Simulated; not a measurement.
Results of a calculation; reference values are marked as such.
All-electron atom: U3+ in [Rn] 5f3. Level of theory: scalar-relativistic Kohn-Sham, B86b exchange with PBE correlation, spin-polarised, spherical densities, point nucleus; open shells are filled with parallel spins first (spin-orbit coupling, left out, can overturn this in heavy ions) (a radial shooting solver on a logarithmic mesh with Libxc functionals).

Local quantities along the radius. ELF = 1/(1 + alpha^2) is the electron localisation function; alpha = (tau - tau_W)/tau_unif compares the Pauli kinetic energy density with that of the uniform gas (summed over spins). tau is taken from the large components.

r (bohr)	ELF	alpha
0.0007351	1.000	0.01832
0.000849	1.000	0.01933
0.0009804	1.000	0.02053
0.001141	1.000	0.02206
0.001318	0.999	0.02381
0.001522	0.999	0.02594
0.001772	0.999	0.02874
0.002047	0.999	0.03207
0.002364	0.999	0.03628
0.002752	0.998	0.04203
0.003178	0.998	0.04920
0.0037	0.996	0.05937
0.004273	0.995	0.07258
0.004934	0.992	0.09098
0.005745	0.986	0.1189
0.006634	0.976	0.1580
0.007662	0.955	0.2162
0.00892	0.912	0.3104
0.0103	0.834	0.4467
0.0119	0.706	0.6459
0.01385	0.538	0.9270
0.01599	0.405	1.212
0.01847	0.340	1.395
0.0215	0.352	1.356
0.02483	0.437	1.134
0.02868	0.565	0.8782
0.03339	0.683	0.6816
0.03856	0.740	0.5934
0.04453	0.733	0.6039
0.05184	0.645	0.7411
0.05987	0.496	1.007
0.0697	0.368	1.311
0.0805	0.365	1.319
0.09297	0.483	1.034
0.1082	0.639	0.7512
0.125	0.706	0.6456
0.1444	0.655	0.7262
0.168	0.462	1.078
0.1941	0.312	1.486
0.2241	0.363	1.324
0.2609	0.575	0.8600
0.3013	0.703	0.6499
0.348	0.701	0.6527
0.4051	0.563	0.8814
0.4679	0.367	1.314
0.5404	0.319	1.461
0.6291	0.488	1.024
0.7265	0.637	0.7557
0.839	0.622	0.7791
0.9768	0.489	1.023
1.128	0.385	1.263
1.313	0.413	1.192
1.517	0.537	0.9289
1.752	0.631	0.7653
2.039	0.622	0.7793
2.355	0.501	0.9989
2.72	0.289	1.569
3.166	0.094	3.107
3.656	0.019	7.209
4.223	0.002	20.14
4.916	0.000	70.80
5.677	0.000	261.8

On this mesh the ELF has minima near r = 0.018, 0.080, 0.19, 0.54, 1.1 bohr, which separate the shells, and maxima near 0.039 (0.74), 0.12 (0.71), 0.30 (0.70), 0.73 (0.64), 1.8 (0.63).

The run behind this took 0.36 s of wall time on one thread (processor not recorded).
